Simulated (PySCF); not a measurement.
CH7AlS, neutral, multiplicity 1. Atoms are numbered in the order given.

```xyz
10

Al    -0.7933    -0.8291     0.0000
H     -1.5943    -0.6795     1.3723
H     -1.5943    -0.6795    -1.3723
C      0.9273    -1.8016     0.0000
H      1.5403    -1.5845    -0.8925
H      0.7528    -2.8931     0.0000
H      1.5403    -1.5845     0.8925
S      0.1257     1.6284     0.0000
H      1.0466     1.4773     0.9814
H      1.0466     1.4773    -0.9814
```
Charge 0, spin multiplicity 1.

Geometry optimised at B3LYP-D3(BJ)/def2-SVP.

All values below come from PySCF with CAM-B3LYP/def2-TZVPD.

Symmetry labels are those of the subgroup Cs that the program uses (full group Cs).

Computed valence orbital energies around the gap with their symmetry:
| orbital | symmetry | energy (eV) |
|---|---|---|
| HOMO−7 | A" | -15.13 |
| HOMO−6 | A' | -13.58 |
| HOMO−5 | A' | -12.41 |
| HOMO−4 | A" | -12.11 |
| HOMO−3 | A' | -12.03 |
| HOMO−2 | A' | -10.17 |
| HOMO−1 | A" | -9.12 |
| HOMO | A' | -8.90 |
| LUMO | A' | -0.06 |
| LUMO+1 | A" | 0.45 |
| LUMO+2 | A' | 0.80 |
| LUMO+3 | A' | 1.10 |
